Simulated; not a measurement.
Results of a calculation; reference values are marked as such.
Ionisation of the curium ion Cm37+, [Kr] 4d10 4f13, to Cm38+, [Kr] 4d10 4f12, under several functionals. Scalar-relativistic Kohn-Sham, spin-polarised, spherical densities, point nucleus; open shells are filled with parallel spins first (spin-orbit coupling, left out, can overturn this in heavy ions); a radial shooting solver on a logarithmic mesh with Libxc functionals.

functional,E(Cm37+) (hartree),Exc (hartree),IE (eV),-e(HOMO) (eV),<r> HOMO (bohr),IE error (eV)
Wu-Cohen GGA,-30525.3489,-458.8883,1661.4,1627.5,0.3096,+101.4
exchange-only LDA,-30503.9681,-437.6378,1658.5,1624.6,0.3096,+98.5
XLYP,-30530.2232,-463.7074,1660.9,1627.0,0.3096,+100.9
revPBE,-30528.1384,-461.6919,1661.3,1627.4,0.3096,+101.3
"LDA (Slater exchange, Perdew-Wang correlation)",-30511.3929,-445.0885,1661.6,1627.7,0.3095,+101.6
"LDA (Slater exchange, VWN5 correlation)",-30511.4181,-445.1136,1661.6,1627.7,0.3095,+101.6

NIST Atomic Spectra Database: 1560 eV (theoretical). Closest: exchange-only LDA. The Delta-SCF values span 3.15 eV, the total energies 26.26 hartree. The highest occupied level is 4f. Open shells are spherical and high-spin; term and fine-structure splittings are not resolved. Spin-orbit splitting is averaged out at the scalar-relativistic level.

Run times: 12 timed runs behind this needed 0.21 to 0.23 s of wall time each (median 0.22 s), on one thread (processor not recorded).
